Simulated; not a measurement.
`OB(O)CF` + `O[SiH2][SiH3]` → `OBCF` + `O[SiH](O)[SiH3]`  (redistribution)

Program: an electronic-structure code. Geometries: PBE0-D4/def2-TZVP. ΔE: electronic, gas phase. CBS: MP2 limit from def2 TZ/QZ plus the TZ coupled-cluster correction, frozen cores. This one scheme is used for every species. DFT in def2-TZVPP. B3LYP here is the variant with VWN-RPA as its local correlation; programs differ in this. HSE06 is defined as in plane-wave codes. One conformer a species, not always the lowest.

| level | ΔE (kcal/mol) | difference from CCSD(T)/CBS |
| --- | --- | --- |
| LDA (SPW92) | 4.9 | 2.8 |
| revPBE-D4 | 3.8 | 1.7 |
| r2SCAN-D4 | 3.3 | 1.2 |
| PBE0-D4 | 3.7 | 1.6 |
| B3LYP-D4 | 2.6 | 0.5 |
| r2SCANh-D4 | 3.3 | 1.2 |
| r2SCAN0-D4 | 3.3 | 1.2 |
| HSE06-D4 | 3.7 | 1.6 |
| BHLYP-D4 | 2.3 | 0.2 |
| CAM-B3LYP-D4 | 2.4 | 0.3 |
| ωB97X-V | 2.4 | 0.3 |
| ωB97M-V | 2.4 | 0.3 |
| B2PLYP | 2.3 | 0.2 |
| PBE-QIDH | 3.0 | 0.9 |
| PBE | 3.9 | 1.8 |
| revPBE | 3.7 | 1.6 |
| BLYP | 2.8 | 0.7 |
| r2SCAN | 3.3 | 1.2 |
| PBE0 | 3.8 | 1.7 |
| B3LYP | 2.8 | 0.7 |
| r2SCAN0 | 3.3 | 1.2 |
| HSE06 | 3.8 | 1.7 |
| BHLYP | 2.6 | 0.5 |
| CAM-B3LYP | 2.5 | 0.4 |
| LC-ωPBE | 2.8 | 0.7 |
| RPA@PBE/def2-TZVPP | 2.8 | 0.7 |
| HF/def2-SVP | 8.2 | 6.1 |
| MP2/def2-SVP | 8.6 | 6.5 |
| CCSD/def2-SVP | 9.0 | 6.9 |
| CCSD(T)/def2-SVP | 9.2 | 7.1 |
| HF/def2-TZVPP | 2.5 | 0.4 |
| MP2/def2-TZVPP | 2.0 | -0.1 |
| CCSD/def2-TZVPP | 2.7 | 0.6 |
| CCSD(T)/def2-TZVPP | 2.8 | 0.7 |
| HF/def2-QZVPP | 2.3 | 0.2 |
| MP2/def2-QZVPP | 1.6 | -0.5 |
| SCS-MP2/def2-QZVPP | 1.5 | -0.6 |
| HF/CBS(def2) | 2.3 | 0.2 |
| MP2/CBS(def2) | 1.4 | -0.7 |
| CCSD/CBS(def2) | 2.1 | 0.0 |
| CCSD(T)/CBS | 2.1 | 0 |

Largest T1 diagnostic among the species: 0.013.

Leaving LDA and LC-ωPBE aside and taking each functional with its dispersion term where it has one, the values, not all of them listed here, spread over 1.5 kcal/mol, from BHLYP-D4 to B97M-V. LDA lies +1.0 kcal/mol from PBE without D4. At CCSD(T), def2-SVP lies +7.1 kcal/mol from the extrapolated value and def2-TZVPP +0.7 kcal/mol.

CCSD(T)/CBS has its own doubt, a few kJ/mol and more with outer-core shells, so smaller differences from it don't rank the levels.

Wall-clock times of runs on species here (8 to 10 atoms): revPBE-D4/def2-TZVPP single point (4 runs), 1.7 to 2.4 s each on 2 threads; PBE0-D4/def2-TZVPP single point (4 runs), 2.3 to 3.6 s each on 2 threads; B3LYP-D4/def2-TZVPP single point (4 runs), 2.9 to 6.5 s each on 2 threads; wB97X-V/def2-TZVPP single point (4 runs), 6.5 to 9.5 s each on 2 threads; MP2/def2-QZVPP single point (3 runs), 11 to 23 s each on 2 threads; PBE0-D4/def2-TZVP vibrational analysis (4 runs), 72 s to 2.3 min each on 2 threads, plus one NVIDIA H100 GPU for one of the runs. They ran on AMD EPYC 7R13 or Arm Neoverse V1 (where recorded). Some hosts and some GPUs were shared with other jobs. The program was a development build.
